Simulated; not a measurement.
Polarisabilities and homonuclear dispersion coefficients (atomic units). Method: scalar-relativistic Kohn-Sham, PBE, spin-polarised, spherical densities, finite nucleus; open shells are filled with parallel spins first (spin-orbit coupling, left out, can overturn this in heavy ions); Fermi nuclear charge, rms radius of each element as measured or else 0.836 A^(1/3) + 0.57 fm; computed with a radial shooting solver on a logarithmic mesh with Libxc functionals. Response by self-consistent Sternheimer equations with the Hartree and adiabatic LDA kernel, the relativistic mass of each level held fixed and spin-orbit coupling left out. For heavy and open-shell atoms this level of theory can miss by tens of per cent. "Uncoupled" leaves out the induced potential. Quadrupole and octupole values are given only where no p, d or f shell is open.

species,configuration,alpha1 (bohr^3),"alpha1, uncoupled",alpha2 (bohr^5),alpha3 (bohr^7),C6,C8,recommended alpha1
Ti+,[Ar] 3d2 4s1,44.17,60.66,-,-,275.2,-,-
U+,[Rn] 5f3 7s2,80.75,156.5,-,-,-,-,-
La3+,[Xe],7.696,13.10,28.62,190.9,49.10,966.5,-
P+,[Ne] 3s2 3p2,14.30,23.09,-,-,73.32,-,-
Sc,[Ar] 3d1 4s2,118.8,229.4,-,-,1468,-,97 +/- 10
Th3+,[Rn] 5f1,14.05,29.16,-,-,83.13,-,-
Bk+,[Rn] 5f9 7s1,54.43,94.05,-,-,498.3,-,-
Rh+,[Kr] 4d8,14.38,22.18,-,-,89.91,-,-
Sb+,[Kr] 4d10 5s2 5p2,25.14,40.90,-,-,206.6,-,-

Recommended values: Schwerdtfeger and Nagle, table of static dipole polarisabilities (2023 update), measured or computed.

Cost: 9 timed runs behind this took 0.56 to 2.7 s of wall time each (median 1.5 s), on one thread (processor not recorded).
